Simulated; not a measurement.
Kinetic energies: the exact non-interacting value of the Kohn-Sham orbitals and orbital-free approximations, as 100 (|E| - |E exact|)/|E exact|, negative where the magnitude is too small. Species: Cn [Rn] 5f14 6d10 7s2; Be2+ [He]; Ne9+ 1s1; P3+ [Ne] 3s2; He+ 1s1. Method: non-relativistic Kohn-Sham, exchange-only LDA, spin-polarised, spherical densities, point nucleus; computed with a radial shooting solver on a logarithmic mesh with Libxc functionals. Every spin shell is full or empty, so the densities are truly spherical. Functionals are evaluated on that one density, not self-consistently.

exact (hartree): Cn 40918.2; Be2+ 13.2943; Ne9+ 49.5569; P3+ 336.774; He+ 1.91259
Thomas-Fermi: Cn -4.13; Be2+ -9.46; Ne9+ -8.29; P3+ -7.45; He+ -8.64
von Weizsacker: Cn -68.42; Be2+ 0.00; Ne9+ 0.00; P3+ -37.57; He+ 0.00
TF + vW: Cn +27.45; Be2+ +90.54; Ne9+ +91.71; P3+ +54.98; He+ +91.36
LC94: Cn +0.04; Be2+ +1.23; Ne9+ +2.31; P3+ +0.16; He+ +1.99
APBEK: Cn +0.05; Be2+ +1.11; Ne9+ +2.15; P3+ +0.29; He+ +1.85
Thakkar: Cn -0.87; Be2+ +1.48; Ne9+ +2.50; P3+ -0.02; He+ +2.20
Pearson: Cn -0.74; Be2+ -3.28; Ne9+ -2.27; P3+ -1.66; He+ -2.57
LKT: Cn +14.02; Be2+ +61.09; Ne9+ +62.70; P3+ +31.70; He+ +62.19
PG1: Cn +10.89; Be2+ +53.61; Ne9+ +55.39; P3+ +25.74; He+ +54.82
DePristo-Kress: Cn -0.20; Be2+ +1.66; Ne9+ +3.02; P3+ +0.04; He+ +2.57
Ernzerhof: Cn -0.45; Be2+ +5.28; Ne9+ +6.78; P3+ +0.16; He+ +6.29

Timing: 5 timed runs behind this took 0.05 to 0.4 s of wall time each (median 0.07 s), on one thread (processor not recorded).
